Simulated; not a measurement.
Reactions of CH5FSSn, SMILES `FC[S][SnH3]`.

Computed with an electronic-structure code on PBE0-D4/def2-TZVP structures; ΔE is electronic, products minus reactants. CCSD(T)/CBS adds triple-zeta CCSD(T) − MP2 to the extrapolated MP2 energy (def2 sets, frozen cores). This one scheme is used for every species, atoms too. Open shells (•) are unrestricted, without spin–orbit coupling. Spin–orbit coupling would lower the free atoms: a little for C, F, S; strongly for Sn. Elements past krypton have def2 core potentials. Bonds to Sn are less sure, by a few kJ/mol each and by 10 to 20 or more in all where they break to atoms, as the def2 sets lack core-valence functions. Each species was taken in one conformer, which may not be the lowest. Close contacts that the SMILES don't draw, and that count in the energies: Sn···O 2.65 Å in `CC(=O)[O][SnH3]`.

Problem. Order these by ΔE at CCSD(T)/CBS, lowest first. (Estimate.)
A. `FC[S][SnH3]` + `OCCO` → `OCC(O)CF` + `[SH][SnH3]`
B. `FC[S][SnH3]` + `CC(=O)O` → `CC(=O)[O][SnH3]` + `FCS`
C. `FC[S][SnH3]` + `C[SiH2]N` → `C[SiH2][NH][SnH3]` + `FCS`
D. `FC[S][SnH3]` → `[CH]F` + `[SH][SnH3]`
E. `FC[S][SnH3]` → C• + F• + 5 H• + S• + Sn•
F. `FC[S][SnH3]` → `F[CH2][SnH2][SH]`
G. `FC[S][SnH3]` + `OBO` → `OB[O][SnH3]` + `FCS`
H. `FC[S][SnH3]` + `CCS` → `CC[S][SnH3]` + `FCS`

Solution. A (-6.6 kcal/mol), F (-3.3 kcal/mol), H (+0.2 kcal/mol), B (+2.5 kcal/mol), G (+6.6 kcal/mol), C (+12.2 kcal/mol), D (+85.1 kcal/mol), E (+646.2 kcal/mol).

Largest T1 diagnostic: 0.018, for `[CH]F`.

Wall-clock times of runs on species here (3 to 13 atoms): PBE0-D4/def2-TZVP relaxation (15 runs), 5.5 to 71 s each on 2 to 4 threads, plus one NVIDIA H100 GPU for 2 of the runs; PBE0-D4/def2-TZVP vibrational analysis (8 runs), 5.5 s to 2.5 min each on 2 to 4 threads. They ran on various AMD EPYC, Arm Neoverse and Intel Xeon processors (where recorded). Some hosts and some GPUs were shared, so the times are rough. The program was a development build.
